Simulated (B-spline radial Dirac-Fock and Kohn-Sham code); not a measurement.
Form factor and incoherent scattering function of Cr⁸⁺

System: Cr⁸⁺, configuration 1s2 2s2 2p6 3s2 3p4.

The run's input, task.json:

```json
{"items": [{
  "Z": 24,
  "q": 8,
  "cfg": [[1, 0, 2], [2, 0, 2], [2, 1, 6], [3, 0, 2], [3, 1, 4]],
  "A": 52,
  "rrms": 3.6452,
  "do": ["scatter"],
  "s": [0.0, 0.09, 0.11, 0.13, 0.16, 0.2, 0.25, 0.3, 0.37, 0.45, 0.56, 0.68, 0.84, 1.03, 1.26, 1.54, 1.89, 2.32, 2.84, 3.48, 4.27, 5.23, 6.42],
  "pz": [0, 0.1, 0.14, 0.19, 0.27, 0.38, 0.53, 0.74, 1.0, 1.4, 2.0, 2.8, 3.9, 5.5, 7.6, 11.0, 15.0, 21.0, 29.0, 40.0, 56.0],
  "hv_scatter": [2000, 5000, 8047.8, 10000, 100000, 200000, 500000, 1000000]
}]}
```

Run with: `python xray_run.py task.json out`

Calculated with a B-spline atomic structure program, using Dirac-Fock orbitals of the configuration average with a finite nucleus. f₀ is the Fourier transform of the spherical electron density, S the Waller-Hartree incoherent function, and s = sin θ/λ.

| s (Å⁻¹) | f₀ | S |
| --- | --- | --- |
| 0 | 16.000 | 0.000 |
| 0.09 | 15.683 | 0.380 |
| 0.11 | 15.530 | 0.558 |
| 0.13 | 15.351 | 0.766 |
| 0.16 | 15.037 | 1.124 |
| 0.2 | 14.544 | 1.669 |
| 0.25 | 13.838 | 2.418 |
| 0.3 | 13.068 | 3.191 |
| 0.37 | 11.956 | 4.241 |
| 0.45 | 10.736 | 5.318 |
| 0.56 | 9.292 | 6.540 |
| 0.68 | 8.092 | 7.581 |
| 0.84 | 6.992 | 8.662 |
| 1.03 | 6.083 | 9.710 |
| 1.26 | 5.156 | 10.795 |
| 1.54 | 4.104 | 11.890 |
| 1.89 | 3.014 | 12.906 |
| 2.32 | 2.132 | 13.716 |
| 2.84 | 1.579 | 14.307 |
| 3.48 | 1.272 | 14.770 |
| 4.27 | 1.068 | 15.168 |
| 5.23 | 0.870 | 15.498 |
| 6.42 | 0.654 | 15.741 |

f₀ starts at the number of electrons, 16, and has fallen to half at s ≈ 0.69 Å⁻¹. The sum of ⟨r²⟩ over the electrons is 5.422 bohr².
